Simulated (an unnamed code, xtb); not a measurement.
PBE against CCSD(T) for [CH3]−, multiplicity 1. Each level is taken at its own relaxed geometries (xtb for GFN-FF, GFN2-xTB; the unnamed code for the rest; where no basis is named, def2-TZVPD; correlated levels with the program's default frozen cores; DFT functionals carry a dispersion term only where D3 is named; B3LYP without a tag has the VWN-RPA local term).

The structure compared is the lowest at CCSD(T) among those that both levels reach and that pass the checks made (modes over 15 cm⁻¹, clear bonding, no singlet with degenerate open orbitals and, where defined, T1 under 0.022 for singlets or 0.03 for open shells and <S²> within 0.1 of the pure value). Its geometry at CCSD(T):

```xyz
4

C      0.0000    -0.3392     0.0000
H     -0.5093     0.1131     0.8822
H     -0.5093     0.1131    -0.8822
H      1.0186     0.1131     0.0000
```
Charge -1, spin multiplicity 1.

| quantity | GFN-FF | GFN2-xTB | B3LYP/6-31G* | HF | PBE | MP2/6-31G* | MP2 | CCSD(T) | PBE − CCSD(T) |
|---|---|---|---|---|---|---|---|---|---|
| D3h saddle (trigonal planar; mode on H atoms) above the C3v minimum (kcal/mol) | - | 17.2 | 11.5 | 6.4 | 6.8 | 11.7 | 6.2 | 6.9 | -0.1 |
| mean C–H bond (Å) | 1.107 | 1.146 | 1.133 | 1.102 | 1.120 | 1.122 | 1.108 | 1.115 | +0.005 |
| highest mode (cm⁻¹) | - | 2464 | 2703 | 2995 | 2834 | 2876 | 2984 | 2885 | -51 |
| harmonic zero-point energy (kcal/mol) | - | 16.68 | 17.49 | 18.67 | 17.40 | 18.35 | 18.24 | 17.85 | -0.45 |

A dash: that level gave no like point that passes the checks, or, for GFN-FF, its modes and saddle points are not compared.

This anion is only barely bound, and none of these bases is diffuse enough to converge its inversion barrier: with more diffuse functions on carbon the barrier is much lower. Energy differences are electronic, without zero-point terms. The ab initio and DFT runs are restricted. Only some starts were tried; other isomers or loose complexes may lie lower. Modes are matched by rank, not by symmetry. 

CCSD(T) is a level with limits of its own, so these are differences from it and not errors. Differences are taken before rounding.
GFN-FF builds its bonding topology from the geometry at which each relaxation starts.
Bonds are judged by distance (1.2 times the sum of covalent radii, 1.32 for bridging hydrogen, 1.5 where pieces are held stiffly; atoms across a flat four-ring of two O, N, S or halogen bridges, and doubly bridged s-block atoms, are not joined).
